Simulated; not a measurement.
Gas-phase electronic energies from the program, PBE0-D4/def2-TZVP geometries. CCSD(T)/CBS adds triple-zeta CCSD(T) − MP2 to the extrapolated MP2 energy (def2 sets, frozen cores). This one scheme is used for every species. DFT in def2-TZVPP. B3LYP here is the variant with VWN-RPA as its local correlation; programs differ in this. For Ge outer-core shells are correlated without core-valence functions, which leaves a few kJ/mol of doubt a bond. Scalar relativity is left out up to krypton. One conformer a species, not always the lowest.

`C[SiH](O)Cl` + `[NH2][GeH2][OH]` → `[OH][GeH2][NH][SiH](O)Cl` + CH₄  (ligand exchange at the Si–C bond)

```tsv
level	ΔE (kJ/mol)	difference from CCSD(T)/CBS
PBE-D4	-89.5	6.1
r2SCAN-D4	-95.1	0.5
PBE0-D4	-91.5	4.1
B3LYP-D4	-98.7	-3.1
ωB97X-V	-93.4	2.2
ωB97M-V	-95.0	0.6
PBE	-82.8	12.8
PBE0	-85.4	10.2
B3LYP	-87.9	7.7
CCSD(T)/def2-TZVPP	-97.5	-1.9
CCSD(T)/CBS	-95.6	0
```

Largest T1 diagnostic among the species: 0.011.

The D4 term adds −10.7 kJ/mol with B3LYP and −6.1 kJ/mol with PBE0; it sums over pairs of atoms, weighted by their polarisabilities, and B3LYP, whose exchange is more repulsive, gets the larger term. In def2-TZVPP, CCSD(T) changes the Hartree–Fock value by −6.8 kJ/mol (the triples alone add −2.0 kJ/mol) and MP2 changes it by −8.9 kJ/mol.

CCSD(T)/CBS has its own doubt, a few kJ/mol and more with outer-core shells, so smaller differences from it don't rank the levels.

Wall times of runs on species here (5 to 12 atoms): PBE0-D4/def2-TZVPP single point (4 runs), 0.25 to 4.2 s each on 2 threads, plus one NVIDIA H100 GPU for one of the runs; PBE0-D4/def2-TZVP vibrational analysis (3 runs), 1.7 s to 2.5 min each on 2 threads. They ran on AMD EPYC 7R13 or Arm Neoverse V1 (where recorded). Some hosts and some GPUs were shared with other jobs. The program was a development build.
